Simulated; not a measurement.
`[SiH3][C]1([SiH3])[AlH][SiH2]1` + `OB[SiH3]` → `[SiH3]BO[SiH3]` + `[SiH3][CH]1[AlH][SiH2]1` at 500 K and 1 bar (ligand exchange at the Si–C bond).

Computed with an electronic-structure code on PBE0-D4/def2-TZVP structures; ΔE is electronic, products minus reactants. CBS: MP2 limit from def2 TZ/QZ plus the TZ coupled-cluster correction, frozen cores. Each species was taken in one conformer, which may not be the lowest. Close contacts that the SMILES don't draw, and that count in the energies: H···Al 1.88 Å in `[SiH3][C]1([SiH3])[AlH][SiH2]1`; H···Al 1.90 Å in `[SiH3][CH]1[AlH][SiH2]1`.

```csv
species,CCSD(T)/CBS energy (Eh),H − E (kJ/mol),S (J/(mol·K))
`[SiH3][C]1([SiH3])[AlH][SiH2]1`,-1152.68409,276.7,479.6
`OB[SiH3]`,-392.07510,171.3,344.4
`[SiH3]BO[SiH3]`,-682.38605,225.2,428.8
`[SiH3][CH]1[AlH][SiH2]1`,-862.38826,219.4,402.8
```

H − E and S are ideal-gas, rigid-rotor, harmonic terms from PBE0-D4/def2-TZVP, for one conformer and one mirror image of each species. 1 Eh = 2625.50 kJ/mol, R = 8.31446 J/(mol·K).

Problem. By hand: ΔE, ΔH, ΔS and ΔG.

Solution. ΔE = (-682.38605) + (-862.38826) − (-1152.68409) − (-392.07510) = -0.01512 Eh = -39.7 kJ/mol. Δ(H − E) = 225.2 + 219.4 − 276.7 − 171.3 = -3.4, so ΔH = -43.1 kJ/mol. ΔS = 428.8 + 402.8 − 479.6 − 344.4 = 7.6 J/(mol·K). ΔG = -43.1 − 500 × (7.6)/1000 = -46.9 kJ/mol.

Problem. By hand: the equilibrium constant, and the temperature at which ΔG would vanish if ΔH and ΔS stayed fixed.

Solution. log₁₀ K = −ΔG/(RT ln 10) = 4.9. ΔH and −TΔS have one sign here, so there is no such temperature.

The number of gas molecules stays the same, so ΔS is small and ΔH decides. A doubt of 5 kJ/mol in ΔE shifts log₁₀ K by 0.5 here. Other conformers and mirror images would add mixing entropy, several J/(mol·K) or more a flexible species. Modes under 60 cm⁻¹, often nearly free rotors, make the harmonic entropy too high. These are equilibria of isolated gas molecules and say nothing of rates. Largest T1 diagnostic: 0.014 (customary marks: 0.02 for closed shells, 0.045 for open ones).

ΔS is within the doubt of such terms, so its sign, and with it that verdict, could turn.

Wall-clock times of runs on species here (8 to 14 atoms): PBE0-D4/def2-TZVP relaxation (4 runs), 19 s to 2 min each; PBE0-D4/def2-TZVP vibrational analysis (4 runs), 57 s to 5.7 min each. They ran on 2 to 4 threads of various Arm Neoverse and Intel Xeon processors. The hosts were shared, so the times are rough. The program was a development build.
